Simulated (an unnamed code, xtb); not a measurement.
**Relative energy of two structures of CHAlOS**

Structure a is a singlet given by its coordinates and structure b is a singlet given by its coordinates. Both are isolated molecules in the gas phase, relaxed with r2SCAN-D4/def2-SVP.

a (Å):

```xyz
5

C     1.0515   -0.2341   -1.6337
Al   -0.1767   -1.9636   -3.0724
O    -0.1029   -0.7537   -1.5123
S     2.0907   -0.6419   -2.8986
H     1.3585    0.5082   -0.8692
```

Close contacts (Å): C1–O3 1.27, C1–S4 1.69, Al2–O3 1.98, Al2–S4 2.63, C1–H5 1.11.

b (Å):

```xyz
5

C     0.9960    0.3324   -2.6090
Al    1.0015   -1.4434   -1.5888
O     0.7284    1.3394   -3.0745
S    -0.9189   -1.0218   -1.0078
H     2.3330   -2.2747   -1.6819
```

Close contacts (Å): C1–Al2 2.05, C1–O3 1.14, Al2–S4 2.05, Al2–H5 1.57.

**Question.** Estimate E(b) − E(a) at the level CCSD(T)/def2-TZVPP.

**Answer.** Calculated at CCSD(T)/def2-TZVPP: E(b) − E(a) = +43.3 kJ/mol, so structure a lies lower.

How the difference moves with the method:

| level | geometry | E(b) − E(a) (kJ/mol) | departure from the last row (kJ/mol) | job, with rough time for the two |
| --- | --- | --- | --- | --- |
| r2SCAN-D4/def2-SVP | r2SCAN-D4/def2-SVP | +32.4 | −10.9 | optimisation, 89 s |
| HF/def2-TZVPP | r2SCAN-D4/def2-SVP | +31.2 | −12.1 | part of the CCSD(T) run |
| MP2/def2-TZVPP | r2SCAN-D4/def2-SVP | +35.4 | −7.8 | part of the CCSD(T) run |
| CCSD(T)/def2-TZVPP | r2SCAN-D4/def2-SVP | +43.3 |  | single point, 83 s |

The levels shown agree on the order. The largest departure from CCSD(T)/def2-TZVPP is that of HF/def2-TZVPP, 12.1 kJ/mol. Levels run at GFN2-xTB geometries aren't shown.

With harmonic frequencies from r2SCAN-D4/def2-SVP (ideal gas, rigid rotor, one conformer each, 298.15 K, 1 atm): on the last row, ΔE + ΔZPE = +31.2 kJ/mol. A mode under 50 cm⁻¹ makes harmonic enthalpies and free energies unreliable, so none is given.

The T1 diagnostic of structures a and b is large, so the coupled-cluster value is less sure. The correlated steps freeze 12 core orbitals. Programs: unnamed code; the last row on 1 thread of Arm Neoverse V1 on a shared host.

Cost: 12 timed runs behind this (inputs of 5 atoms), on one thread of Arm Neoverse V1. The machines were shared, and the unnamed code was a development build.
